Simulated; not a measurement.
`OC(O)(O)O[SiH3]` and `CC(O)(O)O` differ in one atom or group.

PBE0-D4/def2-TZVP geometries, multiplicity 1. Each molecule was computed in one conformer, which needn't be the lowest.

```tsv
property	`OC(O)(O)O[SiH3]`
HOMO–LUMO gap (PBE/def2-TZVPP) / eV	6.39
HOMO–LUMO gap (PBE0/def2-TZVPP) / eV	9.04
size of the dipole moment (ωB97M-V/def2-TZVPP) / D	0.99
size of the dipole moment (PBE/def2-TZVPP) / D	1.00
LUMO energy (PBE0/def2-TZVPP) / eV	0.29
HOMO energy (PBE0/def2-TZVPP) / eV	-8.75
```

Task: What does the change do to each property? (Best estimate.)

Result: Computed: 
```
                                          property  `CC(O)(O)O`  shift
               HOMO–LUMO gap (PBE/def2-TZVPP) / eV         6.34  -0.05
              HOMO–LUMO gap (PBE0/def2-TZVPP) / eV         9.01  -0.03
size of the dipole moment (ωB97M-V/def2-TZVPP) / D         1.63   0.64
    size of the dipole moment (PBE/def2-TZVPP) / D         1.53   0.53
                LUMO energy (PBE0/def2-TZVPP) / eV         0.69   0.40
                HOMO energy (PBE0/def2-TZVPP) / eV        -8.31   0.44
```

Dipoles are sizes alone; their direction can turn.

Positive LUMOs are unbound, so they and the gaps depend on the basis.

Wall times of runs on species here (11 to 12 atoms): PBE0-D4/def2-TZVPP single point (2 runs), 0.95 to 3 s each; wB97M-V/def2-TZVPP single point (2 runs), 3 to 11 s each; PBE0-D4/def2-TZVP relaxation (2 runs), 8 to 29 s each. They ran on 4 threads of AMD EPYC 9R45 or Arm Neoverse V2. The hosts were shared, and the program was a development build.
